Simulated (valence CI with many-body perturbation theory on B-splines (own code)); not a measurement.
Results of a calculation; reference values are marked as such.
# Hyperfine factors and g values of Cn LXXIV

Method: configuration interaction combined with many-body perturbation theory (CI+MBPT): three valence electrons over a frozen Dirac-Fock core [Kr], a basis of 9 s, 9 p, 10 d, 8 f, 5 g, 3 h, 1 i functions for each j, with the one-electron correlation potential Σ1, the two-electron term Σ2, the three-electron term Σ3, Breit, model QED; selected CI, second order for the rest (own B-spline code, finite nucleus).

The last digits are not significant, and no measured levels were compared; by estimate large intervals hold to a few tenths of a per cent, small ones and those within an open d or f shell to about a per cent. The list stops below the first excitations out of the core. Only levels of the ground parity were solved; by the run's estimate the other parity begins above the list, which can be wrong where configurations are misplaced. The start configuration was taken from a lighter ion of the sequence.

A/g_I is the dipole constant over the nuclear g factor μ/I (μ in nuclear magnetons, uniformly magnetised nucleus), B/Q the quadrupole constant per barn. Both hold the static response of the core; the bare values leave it out. Large factors of s and p1/2 electrons are usually good to 5 to 10 %; those of open d and f shells near neutrality can be off by tens of per cent, and small factors of p3/2, d and f electrons come from cancelling terms and can be off by a factor of two or in sign, in half-filled shells by more. B is blank for J = 1/2, where it vanishes, and for nearly pure S terms. Energies count from the lowest level.

Levels are named by their leading jj configuration (3d3/2^4 stands for four electrons in 3d with j = 3/2), which in mixed levels can hold well under half, so a name can repeat and another be missing. Letters in brackets count levels of one name in rising energy.

| Level | E (cm⁻¹) | g | A/g_I (MHz) | A/g_I bare | B/Q (MHz/b) | B/Q bare |
| --- | --- | --- | --- | --- | --- | --- |
| (4d3/2^3) J=3/2 | 0 | 0.765 | 157000 | 155000 | -130000 | -126000 |
| (4d3/2^2 4d5/2) J=5/2 [a] | 1242000 | 1.059 | 83900 | 85700 | -73100 | -71500 |
| (4d3/2^2 4d5/2) J=3/2 | 1271600 | 1.142 | 65300 | 68100 | -12600 | -12100 |
| (4d3/2^2 4d5/2) J=9/2 | 1298600 | 1.015 | 97700 | 99200 | 122000 | 117000 |
| (4d3/2^2 4d5/2) J=7/2 | 1303800 | 1.023 | 94600 | 96100 | 53500 | 51000 |
| (4d3/2^2 4d5/2) J=1/2 | 1303900 | 1.752 | -88200 | -79300 |  |  |
| (4d3/2^2 4d5/2) J=5/2 [b] | 1443600 | 1.185 | 54900 | 58200 | 207000 | 199000 |

Cost: the calculation behind this took 53 s (wall time) on one thread of Arm Neoverse V1. The host was shared, so the time is rough.
